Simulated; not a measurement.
Reactions of C$_{3}$H$_{11}$NO$_{3}$Ti (`C[O][Ti]([NH2])([O]C)[O]C`).

Gas-phase electronic energies from the program, PBE0-D4/def2-TZVP geometries. CCSD(T)/CBS is the MP2 limit (def2-TZVPP, def2-QZVPP) plus CCSD(T) − MP2 in def2-TZVPP, frozen cores. This one scheme is used for every species. For Ti outer-core shells are correlated without core-valence functions, which leaves a few kJ/mol of doubt a bond. Scalar relativity is left out up to krypton. Each species was taken in one conformer, which may not be the lowest.

**Question.** Order these by ΔE at CCSD(T)/CBS, lowest first. (An estimate is asked.)
A. `C[O][Ti]([NH2])([O]C)[O]C` + H₂O → `C[O][Ti]([OH])([O]C)[O]C` + NH₃
B. `C[O][Ti]([NH2])([O]C)[O]C` + CH₃OH → `C[O][Ti]([O]C)([O]C)[O]C` + NH₃
C. `C[O][Ti]([NH2])([O]C)[O]C` + HCl → `C[O][Ti]([Cl])([O]C)[O]C` + NH₃
D. `C[O][Ti]([NH2])([O]C)[O]C` + `O[Si](O)(O)O` → `C[O][Ti]([O]C)([O]C)[O][Si](O)(O)O` + NH₃

**Answer.** C (-108.5 kJ/mol), D (-89.1 kJ/mol), B (-66.4 kJ/mol), A (-52.7 kJ/mol).

Largest T1 diagnostic: 0.022, for `C[O][Ti]([Cl])([O]C)[O]C`.

Wall-clock times of runs on species here: PBE0-D4/def2-TZVP relaxation (10 runs), 0.65 to 81 s each. They ran on 2 to 11 threads of AMD EPYC 7R13 (where recorded), plus one NVIDIA H100 GPU for 5 of the runs. Some shared hosts and GPUs; development build.
